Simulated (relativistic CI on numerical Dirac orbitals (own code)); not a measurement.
**At LXXXI: sensitivity of the levels to the model**

Base calculation: Dirac-Coulomb-Breit CI, KLI orbitals optimised for each configuration, model QED (radiative potential, 1s self-energy scaled to tabulated hydrogen-like ionisation energies), unscaled Slater integrals.

CI space (outside the closed core 1s2): 2s2.2p, 2s.2p2, 2p3, 2s2.3s, 2p2.3s, 2p2.3p, 2s2.3p, 2p2.3d, 2s2.3d, 2s.2p.3s, 2s.2p.3p, 2s.2p.3d, 2s2.4s, 2s2.4p, 2s2.4d, 2s2.4f. Levels of other configurations are missing.

Variants: (1) configuration mixing switched off; (2) non-relativistic limit. Shifts of the energy above 2s2.2p 2P°_1/2, in eV, for the lowest level and the first level of each name with at least 55 % of one term (blank where a level changes its place among those of its configuration and J or its character, or is not in the variant):

```tsv
Level	Base	Δ(1)	Δ(2)
2s2.2p 2P°_1/2	0.0	0.0	0.0
2s2.2p 2P°_3/2	2790.9	+6.5	-2790.9
2s.2p2 4P_3/2	3040.1	-2.6	-2902.6
2s.2p2 2D_5/2	3083.3	-2.3	
2s.2p2 2P_1/2	3175.1	-2.0	
2s.2p2 2D_3/2	3176.3	-1.9	-2925.1
2s.2p2 4P_5/2	5849.2	-2.6	
2s.2p2 2S_1/2	5983.0	-2.5	
2s.2p2 2P_3/2	5983.7	-2.0	-5646.4
2p3 4S°_3/2	6265.5	-2.5	
2p3 2D°_5/2	6287.9	-2.2	-5781.1
2p3 2P°_1/2	6360.3	-4.3	-5790.0
2s2.3s 2S_1/2	14805.7	+11.0	-2104.6
2s2.3p 2P°_1/2	14918.9	+12.2	-2140.0
```

At this charge energies of transitions that change n are usually good to better than 1 %, and those within a shell (Δn = 0) to a few per cent.

Ionisation energy from the two ground configurations alone: base 26081.3 eV. The NIST ASD value (theoretical) is 26090 eV.

LS names give the leading component of a level, which can be under half, so a name can repeat, a term be missing and a line seem to break the LS rules.

Time and hardware: 3 timed runs behind this needed 0.28 to 0.83 s of wall time each, on one thread (processor not recorded).
